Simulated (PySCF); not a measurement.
C$_{4}$H$_{12}$O$_{4}$Ti (SMILES C[O][Ti]([O]C)([O]C)[O]C), singlet, at a GFN2-xTB geometry (such geometries of metal compounds can be far from the true shape). Base run: B3LYP/STO-3G (PySCF).

Geometry (Å):
```xyz
21

Ti     0.1960    -0.0331     0.0852
O     -1.5194     0.1473     0.3536
C     -1.9899     0.6449     1.5703
H     -1.5987     1.6623     1.7487
H     -3.0898     0.6885     1.5440
H     -1.6806    -0.0092     2.4041
O      0.3318    -0.8477    -1.4295
C     -0.4244    -0.6648    -2.5831
H      0.0199     0.1199    -3.2178
H     -0.4483    -1.6009    -3.1614
H     -1.4605    -0.3803    -2.3260
O      0.8900    -0.9560     1.3793
C      0.8873    -2.3478     1.3808
H      1.4138    -2.7421     0.4949
H      1.3971    -2.7160     2.2841
H     -0.1487    -2.7323     1.3830
O      0.8930     1.5562     0.1142
C      0.6526     2.5151    -0.8644
H     -0.4036     2.4836    -1.1936
H      0.8630     3.5167    -0.4587
H      1.3074     2.3545    -1.7374
```
All else is at PySCF's defaults.
Base energy -1295.48837 Eh.

The base run was repeated with changes; each row names its change, and settings that it needs were set with it.

```tsv
change	ΔE vs base (eV)	<S^2>	SCF cycles	outcome
base	0.00	0.000	9	converged
charge = 1; multiplicity = 4	-	-	50	not converged
charge = 1; multiplicity = 2	6.29	0.764	19	converged
charge = -1; multiplicity = 2	7.59	0.752	16	converged
charge = 0; multiplicity = 5; reference = restricted open-shell	-	-	50	not converged
reference = unrestricted	0.00	0.000	11	converged
charge = 0; multiplicity = 3	7.59	2.007	23	converged
charge = 1; multiplicity = 4; reference = restricted open-shell	___	3.750	29	converged
charge = 0; multiplicity = 5	-	-	50	not converged
charge = 0; multiplicity = 3; reference = restricted open-shell	7.63	2.000	20	converged
charge = 2; multiplicity = 1	19.55	0.000	22	converged
```

One entry is withheld; supply it.


- charge = 1; multiplicity = 4; reference = restricted open-shell, ΔE vs base (eV): 13.86

Open shells are given as the SCF converged; they aren't shown to be the lowest states, and a large step between rows can be another state.

All states are at the same geometry, so the differences are vertical. Another spin state of an ion may lie lower. Anions depend strongly on diffuse functions, and one that lies above the neutral species isn't bound at this level. A row whose <S^2> is well above S(S+1) is a mixture of spin states.
